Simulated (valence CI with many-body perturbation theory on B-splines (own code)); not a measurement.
**Questions on Bk⁷⁴⁺**

Computed by configuration interaction combined with many-body perturbation theory (CI+MBPT): five valence electrons over a frozen Dirac-Fock core [Ar], a basis of 7 s, 7 p, 8 d, 6 f, 4 g, 1 h functions for each j, with the one-electron correlation potential Σ1 (screened to all orders), the two-electron term Σ2, the three-electron term Σ3, Breit, model QED; selected single and double excitations, second order for the rest, scaled by the run's own slope (own B-spline code, finite nucleus).

No measured spectrum was set against this ion. As an estimate, large intervals hold to a few tenths of a per cent, small ones and those within an open d or f shell to about a per cent. The list stops below the first excitations out of the core. Only levels of the ground parity were solved; by the run's estimate the other parity begins above the list, which can be wrong where configurations are misplaced.

Levels are named by their leading jj configuration (3d3/2^4 stands for four electrons in 3d with j = 3/2), which in mixed levels can hold well under half, so a name can repeat and another be missing.

Rates and lifetimes use the calculated energies. Strong lines usually hold to 10 to 20 %, long lifetimes can be off by a factor of two.

**Question.** What is the ground level?

**Answer.** (3d3/2^4 3d5/2) J=5/2, composition 29 % 3d⁵ ²D + 22 % 3d⁵ ⁴P + 21 % 3d⁵ ²F, g = 1.207.

**Question.** How well does LS coupling describe the low levels?

**Answer.** Among the lowest 10 levels the leading LS term, summed over configurations, holds 39 % on average. For single configurations the figures are 39 % in LS and 99 % in jj coupling. Terms mix most in the J = 5/2 level at 1916600 cm⁻¹, where the leading one holds 28 %.

**Question.** What is the ionisation energy?

**Answer.** 9421.6 eV; NIST lists 9420 ± 90 eV (theoretical).

Run time: the calculation behind this needed 29 s on one thread of Arm Neoverse V2. The host was shared with other jobs, which can slow a run.
